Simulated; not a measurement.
The sulfur ion S+, 15 electrons, occupied as [Ne] 3s2 3p3.

All-electron calculation, non-relativistic Kohn-Sham, PBE, spin-polarised, spherical densities, point nucleus; open shells are filled with parallel spins first. Program: a radial shooting solver on a logarithmic mesh with Libxc functionals.

Energy parts (eV):
part                      energy
total                 -10818.417
kinetic                10805.353
electron-nucleus      -25581.323
Hartree                 4642.302
exchange-correlation    -684.750

Orbitals (lengths in bohr, moments of r in powers of bohr; r(max) is where P^2 peaks):
orbital  occ.  eigenvalue (eV)   r(max)      <r^4>   <1/r>
1s up       1        -2409.287  0.06372  0.0004176   15.56
1s down     1        -2408.846  0.06371  0.0004173   15.56
2s up       1        -221.9510   0.3899     0.1379   3.046
2s down     1        -221.5153   0.3902     0.1370   3.045
2p up       3        -168.1208   0.3262     0.1304   2.954
2p down     3        -167.5158   0.3267     0.1291   2.952
3s up       1         -28.6953    1.400      15.46  0.8370
3s down     1         -25.2577    1.390      16.61  0.8372
3p up       3         -17.9208    1.548      29.58  0.7191
3p down     0         -14.6583    1.551      35.89  0.7039
3d up       0          -4.6501    2.264      338.6  0.4099

The highest occupied level is 3p up at -17.921 eV. Spin moment in Bohr magnetons: 3. The spin density at the nucleus is -0.2764 e/bohr^3 (1s -0.2864, 2s 0.1364, 3s -0.1264), a Fermi contact field of -14.5 T.

The run behind this needed 0.15 s of wall time on one thread of Arm Neoverse N1. The host was shared with other jobs.
